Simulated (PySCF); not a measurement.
## Ionisation energy of Pa⁷²⁺ by level of theory

Pa⁷²⁺ [Ar] 3d1 [3d3/2^1, M_J = 3/2] → Pa⁷³⁺ [Ar], as a difference of total energies. All numbers are calculated (PySCF 2.14, the two-component X2C-1e Hamiltonian, in an uncontracted even-tempered set (15 s from 27 bohr⁻², ratio 2.8; 13 p from 35 bohr⁻², ratio 2.8; 8 d from 35 bohr⁻², ratio 2.8; 3 f from 110 bohr⁻², ratio 3)). Correlated levels: [Ne] frozen; the 72 highest virtual spinors dropped. "Screened" scales the spin-orbit matrix elements by Boettger's factors to mimic the two-electron term; Breit and QED terms are absent.

| method | ionisation energy (eV) |
| --- | --- |
| GHF (spin-free) | 8846.8 |
| GMP2 (spin-free) | 8846.4 |
| GHF (screened spin-orbit) | 8968.2 |
| GMP2 (screened spin-orbit) | 8967.9 |

Breit and QED terms and the two-electron picture change are absent.

The spin-free rows lack the spin-orbit shift.

For comparison: 8960 ± 70 eV (theoretical estimate listed by NIST; NIST Atomic Spectra Database, ionization energies).
